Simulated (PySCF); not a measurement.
C₂H₁₁B₄N₃.
Numbering: `[CH3:1][B:2]([CH3:3])[N:4]1[BH:5][NH:6][BH:7][NH:8][BH:9]1` (hydrogens: H10, H11, H12 on C1; H13, H14, H15 on C3; H16 on B5; H17 on N6; H18 on B7; H19 on N8; H20 on B9)

Computed with PySCF at B3LYP/def2-SVPD, non-relativistic, on one gas-phase PBE0-D3(BJ)/def2-SVP geometry that isn't relaxed in the solvent. The solvent is an IEF-PCM continuum (van der Waals radii × 1.2), and excitations are vertical TDDFT with non-equilibrium linear response and a frozen core. Only the electrostatic response of the medium enters.

Gas-phase singlets (H = HOMO, L = LUMO):

```json
{"state": "S1", "E (eV)": "6.127", "λ (nm)": "202", "f": "0.063", "leading configurations": "H→L 86%, H-2→L 8%"}
{"state": "S2", "E (eV)": "6.366", "λ (nm)": "195", "f": "0.014", "leading configurations": "H-1→L 85%, H→L+1 10%"}
{"state": "S3", "E (eV)": "6.772", "λ (nm)": "183", "f": "0.209", "leading configurations": "H-2→L 86%, H→L 8%"}
{"state": "S4", "E (eV)": "6.973", "λ (nm)": "178", "f": "0.034", "leading configurations": "H→L+1 80%"}
{"state": "S5", "E (eV)": "7.128", "λ (nm)": "174", "f": "0.013", "leading configurations": "H-3→L 88%"}
```

What are the lowest 5 singlets in chloroform (ε = 4.711)?

| state | E (eV) | λ (nm) | f | leading configurations | change by rank (eV) |
| --- | --- | --- | --- | --- | --- |
| S1 | 6.117 | 203 | 0.098 | H→L 88% | -0.010 |
| S2 | 6.309 | 197 | 0.023 | H-1→L 88%, H→L+1 8% | -0.057 |
| S3 | 6.721 | 184 | 0.276 | H-2→L 88% | -0.051 |
| S4 | 6.958 | 178 | 0.055 | H→L+1 83% | -0.015 |
| S5 | 7.108 | 174 | 0.018 | H-3→L 88% | -0.020 |

How do the frontier levels move from gas to chloroform?

```tsv
orbital	gas (eV)	solvent (eV)	change (eV)	Löwdin shares, gas	Löwdin shares, solvent
LUMO+2	0.08	0.19	+0.11	B7 24 %, B9 16 %, B5 16 %, B2 10 %	B7 20 %, B9 16 %, B5 16 %, B2 14 %
LUMO+1	-0.05	0.02	+0.07	B5 24 %, B9 24 %, N4 12 %, N6 10 %	B5 24 %, B9 24 %, N4 12 %, N6 10 %
LUMO	-0.73	-0.67	+0.06	B2 20 %, B7 18 %, B9 9 %, B5 9 %	B2 20 %, B7 18 %, B9 9 %, B5 9 %
HOMO	-7.93	-7.87	+0.06	N4 24 %, B2 16 %, C3 14 %, C1 14 %	N4 25 %, B2 15 %, C3 13 %, C1 13 %
HOMO-1	-8.08	-7.96	+0.12	N6 35 %, N8 34 %, B9 8 %, B5 8 %	N6 35 %, N8 34 %, B9 8 %, B5 8 %
HOMO-2	-8.41	-8.34	+0.07	N4 25 %, B2 9 %, C3 8 %, C1 8 %	N4 24 %, B2 9 %, C3 9 %, C1 9 %
HOMO-3	-8.97	-8.90	+0.07	B7 19 %, H18 17 %, B9 9 %, N8 9 %	B7 19 %, H18 17 %, N8 9 %, N6 9 %
```

The HOMO–LUMO gap goes from 7.20 to 7.20 eV.

On one thread of an Intel Xeon at 2.50 GHz, no GPU, shared host, this took 2.3 min and 1.3 GiB of memory at its peak. This is the whole response run at B3LYP/def2-SVPD in chloroform, SCF included.
